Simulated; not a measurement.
Species: C₃H₆O, charge 0, singlet. C3H6O (SMILES CCC=O).
B3LYP-D3(BJ)/def2-TZVP minimum from the program:
```
C
H 1 1.0974
H 1 1.0974 2 104.64
C 1 1.5046 2 106.76 3 -112.95
O 4 1.2036 1 124.95 2 -124.25
H 4 1.1116 5 120.34 1 -180.00
C 1 1.5207 2 111.77 3 121.15
H 7 1.0900 1 110.90 2 -178.90
H 7 1.0900 8 107.31 1 121.26
H 7 1.0903 8 108.46 9 116.98
```
Charge 0, spin multiplicity 1.

Wanted: atomisation energy (electronic, to ground-state atoms), in kcal/mol. Radicals and triplets start from unrestricted determinants; spin-orbit coupling is neglected. CBS(X,Y): correlation extrapolated as X^-3, Hartree-Fock from the larger set. A bracket is a step between two methods taken in the basis named. The functionals are non-relativistic, so their misses hold any scalar relativity. 'core' is core correlation in cc-pwCVTZ, 'X2C' scalar relativity in cc-pVTZ-DK, both at CCSD(T). Where a partner has so few electrons that a lower coupled-cluster level is exact, that level stands in.

CCSD(T)/CBS(cc-pVTZ,cc-pVQZ) + [CCSDT(Q) - CCSD(T)]/cc-pVDZ + core + X2C gives 973.8 kcal/mol.

Q: How far off this value is PBE/def2-TZVPD, in which direction, and which of these levels come nearer: r2SCAN/def2-TZVPD, PBE0/def2-TZVPD, CCSD(T)/CBS(cc-pVTZ,cc-pVQZ) + core + X2C?

A: PBE gives 992.2 kcal/mol, 18.4 kcal/mol above it. Differences of the others: r2SCAN/def2-TZVPD -1.4; PBE0/def2-TZVPD -0.5; CCSD(T)/CBS(cc-pVTZ,cc-pVQZ) + core + X2C -0.7 kcal/mol. Nearer than PBE: r2SCAN/def2-TZVPD, PBE0/def2-TZVPD, CCSD(T)/CBS(cc-pVTZ,cc-pVQZ) + core + X2C.
